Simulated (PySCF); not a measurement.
**Correlation energy of I (iodine, neutral)**

[Kr] 4d10 5s2 5p4 6s1, high-spin 4P determinant (an excited configuration). Computed with PySCF 2.14 in aug-cc-pwCVDZ-PP with ECP28MDF (6s5p4d1f, 48 functions), with scalar relativity through the core potential. Frozen: 4s2 4p6 4d10; 7 electrons correlated.

| level | correlation energy (mhartree) |
| --- | --- |
| CCSD | -97.40 |
| (T) | -2.04 |
| CCSD(T) | -99.44 |

Diagnostics: T1 = 0.010, D1 = 0.0258, largest double amplitude 0.039.

Question: Is a single reference adequate?

Answer: Yes, within this model without spin-orbit coupling: T1 lies below 0.03 and no double amplitude reaches 0.07.
